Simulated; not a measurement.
A set of 12 reactions (group exchange), with CCSD(T)/CBS values in kJ/mol:

```tsv
reaction	ΔE
`N#[C][Sn]([F])([F])[F]` + `C=CC(C)C` → `C=[CH][Sn]([F])([F])[F]` + `CC(C)C#N`	-38.3
`N[SiH](O)C=S` + `[NH2][GeH2][OH]` → `[NH2][GeH2][SiH](N)O` + `OC=S`	60.6
`CC[Se]C=N` + `CI` → `CC[Se]C` + `N=CI`	22.3
`F[SiH2][SiH](Cl)Cl` + `C#N` → `N#C[SiH](Cl)[SiH2]F` + HCl	64.4
`[OH][Zn][CH2]Cl` + BH₃ → `[BH2][Zn][OH]` + `CCl`	-11.1
`Cl[CH](Cl)[InH2]` + `CCCCCl` → `CCC[CH](Cl)[InH2]` + `ClCCl`	3.1
`CCCCCl` + `CC#N` → `CCCCC#N` + `CCl`	8.7
`O[C](=S)[InH][F]` + `CI` → `[F][InH][CH2]I` + `OC=S`	17.4
`O=C[CH2][ZnH]` + `[SiH3][SiH3]` → `O=C[SiH2][SiH3]` + `[CH3][ZnH]`	28.7
`F[SiH](F)Br` + `CCCCC(C)C` → `CC(C)[SiH](F)F` + `CCCCBr`	108.2
`C=N[SiH2]O[SiH3]` + `C=C` → `C=C[SiH2]O[SiH3]` + `C=N`	45.3
`[BH2][SnH2][SiH2][SiH3]` + `CCF` → `[BH2][SnH2][CH3]` + `FC[SiH2][SiH3]`	56.7
```

Isolated molecules relaxed with PBE0-D4/def2-TZVP; ΔE leaves out vibrations. CCSD(T)/CBS is the MP2 limit (def2-TZVPP, def2-QZVPP) plus CCSD(T) − MP2 in def2-TZVPP, frozen cores. This one scheme is used for every species. Functionals use def2-TZVPP. B3LYP here is the variant with VWN-RPA as its local correlation; programs differ in this. def2 core potentials past Kr. For Br, Ge, I, In, Se, Sn outer-core shells are correlated without core-valence functions, which leaves a few kJ/mol of doubt a bond. Scalar relativity is left out up to krypton. Each species was taken in one conformer, which may not be the lowest.

Give the mean, mean absolute and largest difference (level minus CCSD(T)/CBS, kJ/mol) for: PBE-D4, ωB97X-V, B2PLYP, PBE, B3LYP, HF/def2-TZVPP, SCS-MP2/def2-TZVPP, CCSD/def2-TZVPP, CCSD(T)/def2-TZVPP, HF/def2-QZVPP, MP2/def2-QZVPP, SCS-MP2/def2-QZVPP, HF/CBS(def2), CCSD/CBS(def2). (Estimate.)

Computed: 
| level | mean | mean absolute | largest |
| --- | --- | --- | --- |
| PBE-D4 | -3.3 | 8.9 | -39.9 |
| ωB97X-V | -1.3 | 3.7 | -14.0 |
| B2PLYP | -0.1 | 4.3 | 8.9 |
| PBE | -3.4 | 9.3 | -39.8 |
| B3LYP | -1.6 | 7.1 | -18.8 |
| HF/def2-TZVPP | 2.4 | 6.4 | 14.9 |
| SCS-MP2/def2-TZVPP | 0.6 | 3.2 | 7.2 |
| CCSD/def2-TZVPP | -0.3 | 2.2 | -4.7 |
| CCSD(T)/def2-TZVPP | -0.3 | 2.0 | -5.5 |
| HF/def2-QZVPP | 2.7 | 6.8 | 14.9 |
| MP2/def2-QZVPP | 1.4 | 1.7 | 5.4 |
| SCS-MP2/def2-QZVPP | 0.9 | 2.7 | 8.7 |
| HF/CBS(def2) | 2.7 | 6.8 | 14.9 |
| CCSD/CBS(def2) | 0.0 | 1.4 | -3.8 |

The largest T1 diagnostic in the set is 0.019, for `O[C](=S)[InH][F]` (customary mark 0.02).

CCSD(T)/CBS is a level of theory with its own doubt, and the functionals carry their triple-zeta basis error, so these figures describe this set and don't rank the functionals.

Wall times of runs on species here (2 to 23 atoms): PBE-D4/def2-TZVPP single point (44 runs), 0.25 to 9.5 s each on 2 to 4 threads, plus one NVIDIA H100 GPU for 6 of the runs; wB97X-V/def2-TZVPP single point (44 runs), 0.6 to 15 s each on 2 to 4 threads, plus one NVIDIA H100 GPU for 6 of the runs; CCSD(T)/def2-QZVPP single point (11 runs), 0.95 to 63 s each on 2 to 4 threads, plus one NVIDIA H100 GPU for 2 of the runs; PBE0-D4/def2-TZVP vibrational analysis (38 runs), 1.5 s to 3.6 min each on 2 to 4 threads, plus one NVIDIA H100 GPU for 4 of the runs. They ran on various AMD EPYC, Arm Neoverse and Intel Xeon processors (where recorded). Some hosts and some GPUs were shared, so the times are rough. The program was a development build.
